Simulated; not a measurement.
Nudged elastic band run: Al₂₄NO

Input:

```yaml
crystal:
  lattice:
    - [5.727565, 0.0, 0.0]
    - [4.295674, 7.440325, 0.0]
    - [0.0, 0.0, 19.014806]
  atoms:
    - { symbol: Al, position: [0.0, 0.0, 0.0525906] }
    - { symbol: Al, position: [0.5, 0.0, 0.0525906] }
    - { symbol: Al, position: [0.0, 0.3333333, 0.0525906] }
    - { symbol: Al, position: [0.5, 0.3333333, 0.0525906] }
    - { symbol: Al, position: [0.0, 0.6666667, 0.0525906] }
    - { symbol: Al, position: [0.5, 0.6666667, 0.0525906] }
    - { symbol: Al, position: [0.16669814, 0.11221504, 0.175611] }
    - { symbol: Al, position: [0.6656194, 0.11141249, 0.17764736] }
    - { symbol: Al, position: [0.16418255, 0.44517361, 0.17555424] }
    - { symbol: Al, position: [0.6650464, 0.44396149, 0.17592305] }
    - { symbol: Al, position: [0.16441137, 0.77853218, 0.17585444] }
    - { symbol: Al, position: [0.66857678, 0.77894252, 0.17638061] }
    - { symbol: Al, position: [-0.1721534, 0.22402405, 0.29926629] }
    - { symbol: Al, position: [0.33569717, 0.22250699, 0.29854843] }
    - { symbol: Al, position: [-0.17196186, 0.55865135, 0.29618697] }
    - { symbol: Al, position: [0.32934823, 0.55766161, 0.29536435] }
    - { symbol: Al, position: [-0.16885024, 0.89099375, 0.29995977] }
    - { symbol: Al, position: [0.33141577, 0.88879347, 0.29633334] }
    - { symbol: Al, position: [0.00894784, -0.00197515, 0.42249857] }
    - { symbol: Al, position: [0.49252935, -0.00290412, 0.4234505] }
    - { symbol: Al, position: [-0.00710109, 0.34042021, 0.41740509] }
    - { symbol: Al, position: [0.49390405, 0.34400591, 0.42208036] }
    - { symbol: Al, position: [-0.00368769, 0.66632374, 0.41858217] }
    - { symbol: Al, position: [0.50298526, 0.66540216, 0.42018985] }
    - { symbol: "N", position: [0.6632712, 0.11583347, 0.47932794] }
    - { symbol: O, position: [0.65564229, 0.118503, 0.54742995] }
basis:
  ecutwfc: 420.0
kpoints:
  mp_grid: { grid: [4, 3, 1] }
hamiltonian:
  xc: pbe
scf:
  occupations: { method: gaussian, width: 0.1 }
  lower_state_search: "off"
neb:
  images: 5
  f_tol: 0.05
  initial_path: idpp
  max_iterations: 20
  optimiser: fire
  constraints: [{ sites: [0, 1, 2, 3, 4, 5] }]
  final_atoms:
    - { symbol: Al, position: [0.0, 0.0, 0.0525906] }
    - { symbol: Al, position: [0.5, 0.0, 0.0525906] }
    - { symbol: Al, position: [0.0, 0.3333333, 0.0525906] }
    - { symbol: Al, position: [0.5, 0.3333333, 0.0525906] }
    - { symbol: Al, position: [0.0, 0.6666667, 0.0525906] }
    - { symbol: Al, position: [0.5, 0.6666667, 0.0525906] }
    - { symbol: Al, position: [0.16504641, 0.11062815, 0.17592305] }
    - { symbol: Al, position: [0.66418256, 0.11184027, 0.17555424] }
    - { symbol: Al, position: [0.16857679, 0.44560918, 0.17638061] }
    - { symbol: Al, position: [0.66441138, 0.44519884, 0.17585444] }
    - { symbol: Al, position: [0.16561941, 0.77807915, 0.17764736] }
    - { symbol: Al, position: [0.66669815, 0.7788817, 0.175611] }
    - { symbol: Al, position: [-0.17065176, 0.22432827, 0.29536435] }
    - { symbol: Al, position: [0.32803815, 0.22531801, 0.29618697] }
    - { symbol: Al, position: [-0.16858422, 0.55546013, 0.29633334] }
    - { symbol: Al, position: [0.33114977, 0.55766041, 0.29995977] }
    - { symbol: Al, position: [-0.16430282, 0.88917365, 0.29854843] }
    - { symbol: Al, position: [0.32784661, 0.89069071, 0.29926629] }
    - { symbol: Al, position: [-0.00609594, 0.01067257, 0.42208036] }
    - { symbol: Al, position: [0.49289892, 0.00708687, 0.41740509] }
    - { symbol: Al, position: [0.00298527, 0.33206882, 0.42018985] }
    - { symbol: Al, position: [0.49631232, 0.3329904, 0.41858217] }
    - { symbol: Al, position: [-0.00747064, 0.66376254, 0.4234505] }
    - { symbol: Al, position: [0.50894785, 0.66469151, 0.42249857] }
    - { symbol: "N", position: [1.16327121, -0.21749987, 0.47932794] }
    - { symbol: O, position: [1.1556423, -0.21483034, 0.54742995] }
  order_check: false
```

Command:

```bash
$ dft run input.yaml --threads 2 --pin off --max-ram 5120MiB --backend cpu --events-out ev --progress --plain --runs-dir out
```

Output, in part (warnings, iteration lines):

```
NEB end point (image 0): max|allowed force component| = 2.588e-2 eV/Å (the criterion of neb.relax_end_points is 1.000e-2)
NEB end point (image 6): max|allowed force component| = 2.587e-2 eV/Å (the criterion of neb.relax_end_points is 1.000e-2)
NEB iter   1: max|band force component| = 8.003e-1 eV/Å  barrier→ = 0.7588 eV  barrier← = 0.7588 eV  Δτ_max = 0.0148 Å  (65 SCF iters)
NEB iter   2: max|band force component| = 8.166e-1 eV/Å  barrier→ = 0.7332 eV  barrier← = 0.7332 eV  Δτ_max = 0.0253 Å  (30 SCF iters)
NEB iter   3: max|band force component| = 8.216e-1 eV/Å  barrier→ = 0.6892 eV  barrier← = 0.6892 eV  Δτ_max = 0.0399 Å  (33 SCF iters)
NEB iter   4: max|band force component| = 7.683e-1 eV/Å  barrier→ = 0.6324 eV  barrier← = 0.6324 eV  Δτ_max = 0.0518 Å  (33 SCF iters)
NEB iter   5: max|band force component| = 6.989e-1 eV/Å  barrier→ = 0.5699 eV  barrier← = 0.5699 eV  Δτ_max = 0.0639 Å  (34 SCF iters)
NEB iter   6: max|band force component| = 6.809e-1 eV/Å  barrier→ = 0.5168 eV  barrier← = 0.5168 eV  Δτ_max = 0.0710 Å  (36 SCF iters)
NEB iter   7: max|band force component| = 4.137e-1 eV/Å  barrier→ = 0.4692 eV  barrier← = 0.4692 eV  CI = image 3  Δτ_max = 0.0060 Å  (34 SCF iters)
NEB iter   8: max|band force component| = 3.900e-1 eV/Å  barrier→ = 0.4616 eV  barrier← = 0.4616 eV  CI = image 3  Δτ_max = 0.0117 Å  (27 SCF iters)
NEB iter   9: max|band force component| = 3.506e-1 eV/Å  barrier→ = 0.4472 eV  barrier← = 0.4472 eV  CI = image 3  Δτ_max = 0.0178 Å  (29 SCF iters)
NEB iter  10: max|band force component| = 3.072e-1 eV/Å  barrier→ = 0.4271 eV  barrier← = 0.4271 eV  CI = image 3  Δτ_max = 0.0223 Å  (32 SCF iters)
NEB iter  11: max|band force component| = 2.781e-1 eV/Å  barrier→ = 0.4024 eV  barrier← = 0.4024 eV  CI = image 3  Δτ_max = 0.0285 Å  (32 SCF iters)
NEB iter  12: max|band force component| = 2.590e-1 eV/Å  barrier→ = 0.3733 eV  barrier← = 0.3733 eV  CI = image 3  Δτ_max = 0.0342 Å  (32 SCF iters)
NEB iter  13: max|band force component| = 2.484e-1 eV/Å  barrier→ = 0.3393 eV  barrier← = 0.3393 eV  CI = image 3  Δτ_max = 0.0445 Å  (32 SCF iters)
NEB iter  14: max|band force component| = 2.635e-1 eV/Å  barrier→ = 0.2962 eV  barrier← = 0.2962 eV  CI = image 3  Δτ_max = 0.0069 Å  (34 SCF iters)
NEB iter  15: max|band force component| = 2.350e-1 eV/Å  barrier→ = 0.2898 eV  barrier← = 0.2898 eV  CI = image 3  Δτ_max = 0.0127 Å  (25 SCF iters)
NEB iter  16: max|band force component| = 2.353e-1 eV/Å  barrier→ = 0.2775 eV  barrier← = 0.2775 eV  CI = image 3  Δτ_max = 0.0183 Å  (26 SCF iters)
NEB iter  17: max|band force component| = 2.439e-1 eV/Å  barrier→ = 0.2604 eV  barrier← = 0.2604 eV  CI = image 3  Δτ_max = 0.0250 Å  (28 SCF iters)
NEB iter  18: max|band force component| = 2.309e-1 eV/Å  barrier→ = 0.2396 eV  barrier← = 0.2396 eV  CI = image 3  Δτ_max = 0.0313 Å  (28 SCF iters)
NEB iter  19: max|band force component| = 2.308e-1 eV/Å  barrier→ = 0.2168 eV  barrier← = 0.2168 eV  CI = image 3  Δτ_max = 0.0348 Å  (28 SCF iters)
NEB iter  20: max|band force component| = 2.572e-1 eV/Å  barrier→ = 0.2128 eV  barrier← = 0.2128 eV  CI = image 4  Δτ_max = 0.0415 Å  (27 SCF iters)
Error: NEB band did not converge after 20 iterations: max|band force component| = 2.57e-1 eV/Å (threshold 5.0e-2); raise `neb.max_iterations` in a new run, which can start from the last band evaluated (`neb.initial_path`, with `crystal.atoms` and `neb.final_atoms` set to its first and last images), …
```

The run ended unconverged. The band didn't meet its force threshold, so its energies are provisional: the largest band force was still 0.26 eV/Å, and over the last iterations the top moved between 0.21 and 0.24 eV. Limits of this set-up: coarse k mesh, thin slab, slab without dipole correction.

Final band (atoms are numbered from 1 in the order of the input):

```csv
image,path coordinate (Å),energy (eV),Al20–N25 (Å),Al22–N25 (Å),Al23–N25 (Å)
0,0.00,0.000,2.03,2.02,3.54
1,0.75,0.138,1.99,2.29,3.27
2,1.50,0.208,2.02,2.98,2.80
3,2.29,0.195,2.15,3.48,2.19
4,3.03,0.213,2.78,3.88,2.03
5,3.76,0.132,3.21,3.82,2.00
6,4.49,0.000,3.51,3.54,2.03
```

The run took 33 min on 2 threads of Arm Neoverse V1, with other jobs on the host, peak memory 2.2 GiB.
